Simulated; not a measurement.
The gradient vanishes at this geometry of [SiHCl3]+.

```xyz
5

Si     0.0114    -0.0073     0.1960
Cl    -1.2682    -1.3799    -0.5956
Cl    -0.6316     1.7895    -0.5156
Cl     1.7896    -0.3404    -0.7399
H      0.0989    -0.0617     1.6551
```
Charge +1, spin multiplicity 2.

Problem. A frequency calculation with PBE0/def2-TZVP, unrestricted follows. What does it show?

Solution. Saddle of order 2, 131i, 130i cm⁻¹. Modes (cm⁻¹): 131i, 130i, 218, 429, 430, 507, 711, 712, 2353. The lowest imaginary mode moves mainly Cl4, Si1, Cl3, Cl2. Stepping along it and relaxing lowers the energy by 0.240 eV: the bonds are kept (that point against this one: Cl–Si 1.97/2.09 against 2.04 Å; sorted bond angles differing by up to 26°), and the point group is then Cs (minimum). Another start ends 0.271 eV lower than this Cs minimum (bonds 1 Cl–H, 3 Cl–Si; C1). At the Cs minimum <S²> = 0.76.
